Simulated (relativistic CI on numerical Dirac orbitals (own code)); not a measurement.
## Hs V: computed level list

Method of calculation: Dirac-Coulomb-Breit CI, KLI orbitals optimised for each configuration, model QED, valence Slater integrals scaled by 0.85, P86 correlation energy added to each configuration (own radial code, finite nucleus).

Configurations in the expansion (outside the closed core [Xe] 4f14 5d10 5f14 6s2): 6p⁶6d⁴, 6p⁶6d³7s, 6p⁶6d³7p, 6p⁶6d³6f, 6p⁶6d²7s7p, 6p⁶6d³7d, 6p⁶6d³8s, 6p⁶6d³8p, 6p⁵6d⁵, 6p⁶6d²6f7s, 6p⁶6d³8d, 6p⁶6d³7f, 6p⁶6d²7s², 6p⁶6d7s²7p, 6p⁶6d6f7s², 6p⁶6d7s²7d, 6p⁶6d7s²8s, 6p⁶6d7s²8p, 6p⁶6d²7s8s, 6p⁶6d7s7p8s, 6p⁶6d6f7s8s, 6p⁶6d7s7d8s, 6p⁶6d7s8s², 6p⁶6d7s8s8p, 6p⁶6d²7p², 6p⁶6d7s7p², 6p⁶6d7p³, 6p⁶6d6f7p², 6p⁶6d7p²7d, 6p⁶6d7p²8s, 6p⁶6d7p²8p. Double excitations out of closed p, d and f shells are left out; levels of such configurations are missing from the list, as are those of other unlisted configurations, and high levels can miss mixing partners.

The lowest level is 6p⁶6d⁴ ³P0, with 52 % of that term; Hund's rules for 6p⁶6d⁴ give ⁵D with J = 0, of which the calculation keeps J, while another term leads.

```csv
No.,Configuration,Term,J,E (eV),%,Landé g,Lifetime (s),jj configuration (%)
1,6p⁶6d⁴,³P,0,0.0000,52,,,6d3/2^4 (90)
2,6p⁶6d⁴,⁵D,1,1.3721,65,1.499,2.50e-02,6d3/2^3 6d5/2 (93)
3,6p⁶6d⁴,⁵D,2,2.2136,68,1.360,1.01e-01,6d3/2^3 6d5/2 (62)
4,6p⁶6d⁴,³F,4,2.5941,33,1.175,,6d3/2^3 6d5/2 (86)
5,6p⁶6d⁴,⁵D,3,2.6464,53,1.297,8.78e-01,6d3/2^3 6d5/2 (63)
6,6p⁶6d³7s,⁵F,1,3.4247,60,0.349,2.58e-01,6d3/2^3 7s (74)
7,6p⁶6d⁴,⁵D,0,3.4921,60,,6.06e-03,6d3/2^2 6d5/2^2 (84)
8,6p⁶6d⁴,³F,2,3.6613,22,1.020,2.30e-02,6d3/2^2 6d5/2^2 (47)
9,6p⁶6d³7s,⁵F,2,3.9486,32,1.098,1.68e-02,6d3/2^2 6d5/2^2 (33)
10,6p⁶6d⁴,³H,4,3.9505,45,1.118,2.20e-02,6d3/2^2 6d5/2^2 (83)
11,6p⁶6d⁴,³G,3,4.0996,47,1.036,1.70e-02,6d3/2^2 6d5/2^2 (66)
12,6p⁶6d⁴,³P,1,4.2315,40,1.118,1.60e-02,6d3/2^2 6d5/2^2 (53)
13,6p⁶6d⁴,³H,5,4.5996,69,1.083,3.29e-02,6d3/2^2 6d5/2^2 (98)
14,6p⁶6d³7s,⁵F,3,4.9228,34,1.199,2.34e-02,6d3/2^2 6d5/2 7s (47)
15,6p⁶6d³7s,⁵F,2,4.9434,33,1.228,2.99e-02,6d3/2^2 6d5/2^2 (43)
16,6p⁶6d⁴,³H,6,4.9472,61,1.102,4.17e+00,6d3/2^2 6d5/2^2 (95)
17,6p⁶6d⁴,³G,4,5.0680,54,1.043,7.09e-02,6d3/2^2 6d5/2^2 (75)
18,6p⁶6d⁴,³F,2,5.2334,32,1.114,1.44e-02,6d3/2^2 6d5/2^2 (51)
19,6p⁶6d³7s,⁵F,3,5.3251,53,1.188,2.10e-02,6d3/2^2 6d5/2 7s (43)
20,6p⁶6d⁴,³F,4,5.8241,28,1.201,1.07e-02,6d3/2 6d5/2^3 (47)
21,6p⁶6d³7s,⁵F,4,5.9072,55,1.255,2.96e-02,6d3/2^2 6d5/2 7s (49)
22,6p⁶6d³7s,⁵P,2,5.9917,25,1.291,1.38e-02,6d3/2^2 6d5/2 7s (33)
23,6p⁶6d³7s,⁵P,1,6.0000,58,1.989,1.83e-02,6d3/2^2 6d5/2 7s (79)
24,6p⁶6d³7s,³G,5,6.0281,32,1.208,5.25e-02,6d3/2^2 6d5/2 7s (59)
25,6p⁶6d⁴,³F,3,6.1441,32,1.103,5.59e-03,6d3/2 6d5/2^3 (78)
26,6p⁶6d³7s,³F,2,6.5119,28,1.057,7.66e-03,6d3/2^2 6d5/2 7s (46)
27,6p⁶6d⁴,³D,1,6.6339,60,0.794,4.63e-03,6d3/2 6d5/2^3 (69)
28,6p⁶6d⁴,¹S,0,6.6967,45,,4.83e-03,6d3/2^2 6d5/2 7s (39)
29,6p⁶6d⁴,¹G,4,6.7473,23,1.093,1.16e-02,6d3/2^2 6d5/2^2 (39)
30,6p⁶6d⁴,¹I,6,7.0518,61,1.065,1.21e-02,6d3/2 6d5/2^3 (92)
31,6p⁶6d⁴,³G,5,7.1199,48,1.236,1.27e-02,6d3/2 6d5/2^3 (63)
32,6p⁶6d⁴,³P,2,7.1262,41,1.259,1.49e-02,6d3/2^2 6d5/2^2 (46)
33,6p⁶6d³7s,³G,3,7.1767,27,0.949,1.64e-02,6d3/2^2 6d5/2 7s (58)
34,6p⁶6d³7s,⁵P,3,7.3634,33,1.252,1.16e-02,6d3/2^2 6d5/2 7s (41)
35,6p⁶6d³7s,³H,4,7.3836,47,0.980,2.05e-02,6d3/2^2 6d5/2 7s (56)
36,6p⁶6d³7s,³P,0,7.4565,49,,2.35e-02,6d3/2 6d5/2^2 7s (34)
37,6p⁶6d³7s,¹P,1,7.4825,28,0.964,5.43e-03,6d3/2^2 6d5/2 7s (55)
38,6p⁶6d³7s,⁵P,3,7.4891,50,1.365,1.12e-02,6d3/2 6d5/2^2 7s (48)
39,6p⁶6d⁴,³F,2,7.6860,33,1.060,5.55e-03,6d3/2 6d5/2^3 (25)
40,6p⁶6d³7s,³G,4,7.8796,30,1.104,6.33e-03,6d3/2 6d5/2^2 7s (44)
41,6p⁶6d⁴,³P,1,7.9105,30,1.577,6.44e-03,6d3/2 6d5/2^2 7s (60)
42,6p⁶6d³7s,³H,5,8.1919,48,1.150,9.47e-03,6d3/2 6d5/2^2 7s (56)
43,6p⁶6d⁴,³P,2,8.3264,24,1.071,5.77e-03,6d5/2^4 (36)
44,6p⁶6d⁴,³F,3,8.3433,42,1.048,8.82e-03,6d3/2 6d5/2^3 (54)
45,6p⁶6d⁴,³F,4,8.7731,31,1.150,4.75e-03,6d5/2^4 (57)
46,6p⁶6d²7s²,³F,2,8.8175,20,1.037,6.68e-03,6d3/2^2 (28)
47,6p⁶6d⁴,¹S,0,9.0395,44,,4.82e-03,6d3/2 6d5/2^3 (31)
48,6p⁶6d³7s,³D,2,9.0753,29,1.005,5.17e-03,6d3/2 6d5/2^2 7s (54)
49,6p⁶6d³7s,³F,3,9.1138,41,1.128,4.34e-03,6d3/2 6d5/2^2 7s (62)
50,6p⁶6d³7s,³H,6,9.2228,96,1.166,1.50e-02,6d3/2 6d5/2^2 7s (96)
51,6p⁶6d⁴,¹G,4,9.2885,40,1.048,6.10e-03,6d3/2 6d5/2^3 (42)
52,6p⁶6d³7s,³P,1,9.3039,38,1.464,3.04e-03,6d3/2 6d5/2^2 7s (55)
53,6p⁶6d³7s,³F,4,9.4222,54,1.105,5.62e-03,6d3/2 6d5/2^2 7s (85)
54,6p⁶6d³7s,³F,3,9.8154,54,1.123,5.80e-03,6d3/2 6d5/2^2 7s (57)
55,6p⁶6d³7s,¹H,5,9.9287,39,1.070,7.67e-03,6d3/2 6d5/2^2 7s (77)
56,6p⁶6d³7s,³D,3,10.0551,55,1.246,5.64e-03,6d3/2 6d5/2^2 7s (73)
57,6p⁶6d³7s,³P,2,10.0592,34,1.228,4.47e-03,6d3/2 6d5/2^2 7s (45)
58,6p⁶6d³7s,³F,2,10.1358,20,0.917,6.50e-03,6d3/2^2 6d5/2 7s (29)
59,6p⁶6d³7s,³D,1,10.2932,33,0.997,2.96e-03,6d3/2 6d5/2^2 7s (45)
60,6p⁶6d⁴,¹D,2,10.4851,49,1.011,3.80e-03,6d3/2 6d5/2^3 (25)
61,6p⁶6d³7s,³F,4,10.6378,48,1.179,3.81e-03,6d3/2 6d5/2^2 7s (59)
62,6p⁶6d³7s,³P,0,10.6756,63,,4.65e-03,6d3/2 6d5/2^2 7s (53)
63,6p⁶6d³7s,¹H,5,10.8457,46,1.120,4.42e-03,6d5/2^3 7s (62)
64,6p⁶6d³7s,¹F,3,11.3401,32,1.132,3.76e-03,6d3/2 6d5/2^2 7s (34)
65,6p⁶6d³7s,³P,2,11.4599,53,1.333,3.77e-03,6d3/2 6d5/2^2 7s (55)
66,6p⁶6d³7s,¹D,2,11.5662,22,0.953,4.23e-03,6d3/2 6d5/2^2 7s (56)
67,6p⁶6d³7s,³D,1,11.7575,46,0.917,5.17e-03,6d3/2 6d5/2^2 7s (78)
68,6p⁶6d³7p,⁵G°,2,11.7580,36,0.658,1.40e-09,6d3/2^3 7p1/2 (88)
69,6p⁶6d³7s,³F,4,11.8253,36,1.097,2.95e-03,6d5/2^3 7s (74)
70,6p⁶6d²7s²,³P,0,11.8504,54,,3.29e-03,6d3/2^2 (71)
```

Energies count from the lowest computed level; ° marks odd parity; lifetimes are radiative, by E1, M1, E2 decay to levels of this space only; some are left blank where a channel outside the calculation adds to the decay or the decay crosses a small, uncertain gap. Filled j subshells are mostly left out of the jj labels.

The mean weight of the leading LS term, summed over parents, in these 70 levels is 43 %, and that of the leading jj configuration (from the same eigenvectors) 58 %, so jj coupling describes them better and the LS labels are nominal.

At this charge configurations can still be misplaced by up to about 7 % of their energy. Levels and lines within the n = 5 or 6 shells can be off by up to 10 % or somewhat more, and those that change n by about 2 %, since core polarisation is missing.

LS names give the leading component of a level, which can be under half, so a name can repeat, a term be missing and a line seem to break the LS rules.

Cost: the calculation behind this took 4.7 s (wall time) on one thread of Intel Xeon 6975P-C (Granite Rapids). The host was shared with other jobs, which can slow a run.
